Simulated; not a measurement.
Z-matrix (Å, degrees):
```
C
Al 1 1.959
Si 1 1.843 2 116.7
H 1 1.098 2 108.4 3 122.3
H 1 1.098 2 108.6 3 -122.3
N 2 1.762 1 119.5 3 38.0
H 2 1.584 1 121.9 3 -141.8
Cl 3 2.073 1 109.7 2 -62.2
H 3 1.485 1 114.0 2 179.8
H 3 1.485 1 111.7 2 56.0
H 6 1.008 2 124.3 1 -0.3
H 6 1.007 2 125.0 1 179.8
```

The species carries charge 0 and has multiplicity 1.

**Question.** List the PBE/def2-TZVPP orbital energies in eV (the Gaussian-basis code of the program). (Best estimate.)

**Answer.** Computed: Occupied: -2738.78, -1780.33, -1506.11, -379.74, -268.62, -249.36, -190.04, -189.89, -189.89, -137.98, -106.43, -94.79, -94.68, -94.66, -68.53, -68.31, -68.31, -20.48, -20.33, -17.16, -12.77, -11.72, -10.63, -10.46, -9.34, -9.14, -8.75, -8.09, -7.62, -7.37, -6.83, -6.17. Lowest empty: -1.26, -0.56, -0.33, 0.06, 0.94, 1.04, 1.13, 1.31.
